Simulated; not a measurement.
Input (CCSD(T)/aug-cc-pVDZ):

Input:
```yaml
crystal:
  periodic: [false, false, false]
  atoms:
    - {symbol: C, position_ang: [1.59951538, 0.15149275, -0.15366794]}
    - {symbol: C, position_ang: [0.25502399, 0.08284761, 0.01213456]}
    - {symbol: C, position_ang: [-0.90220123, 0.56822586, 0.49468196]}
    - {symbol: C, position_ang: [-0.99828104, -0.69723888, -0.28027633]}
    - {symbol: H, position_ang: [2.13384734, -0.60624271, -0.70954776]}
    - {symbol: H, position_ang: [2.16889767, 0.96951352, 0.26855711]}
    - {symbol: H, position_ang: [-1.43781327, 1.31903454, 1.04643692]}
    - {symbol: H, position_ang: [-1.17571018, -1.63546410, 0.24500137]}
    - {symbol: H, position_ang: [-1.41356413, -0.67880528, -1.28768116]}
basis:
  gaussian:
    orbitals: aug-cc-pVDZ
magnetization: {spin_polarized: true, initial_magnetization: 1}
correlation: {method: ccsd_t, electrons: outside_noble_gas}
output: {forces: true}
```

End of the output:

```
cycle  15  -15.31134889 eV  change    2.5e-6 eV  update   9.9e-7
coupled cluster: 2.29 GiB planned
perturbative correction -0.61496654 eV, -0.0225996034 hartree
the calculation of the forces begins
Total energy: -4214.10103505 eV, -154.8653566178 hartree
Atom 0 at     1.599515     0.151493    -0.153668 Å, force     0.945258     0.046729    -0.117526 eV/Å
Atom 1 at     0.255024     0.082848     0.012135 Å, force     0.257671    -0.277061    -0.212921 eV/Å
Atom 2 at    -0.902201     0.568226     0.494682 Å, force    -0.883048     0.831407     0.655980 eV/Å
Atom 3 at    -0.998281    -0.697239    -0.280276 Å, force    -0.344636    -0.667376    -0.363075 eV/Å
Atom 4 at     2.133847    -0.606243    -0.709548 Å, force     0.256167    -0.358019    -0.263220 eV/Å
Atom 5 at     2.168898     0.969514     0.268557 Å, force     0.261370     0.385521     0.200070 eV/Å
Atom 6 at    -1.437813     1.319035     1.046437 Å, force    -0.275887     0.376742     0.277967 eV/Å
Atom 7 at    -1.175710    -1.635464     0.245001 Å, force    -0.057890    -0.372317     0.237144 eV/Å
Atom 8 at    -1.413564    -0.678805    -1.287681 Å, force    -0.159005     0.034372    -0.414420 eV/Å
Dipole moment:    -0.016692     0.041299     0.028368 e Å
```

The determinant is spin-contaminated: <S^2> is 0.94 against 0.75 for a pure state.
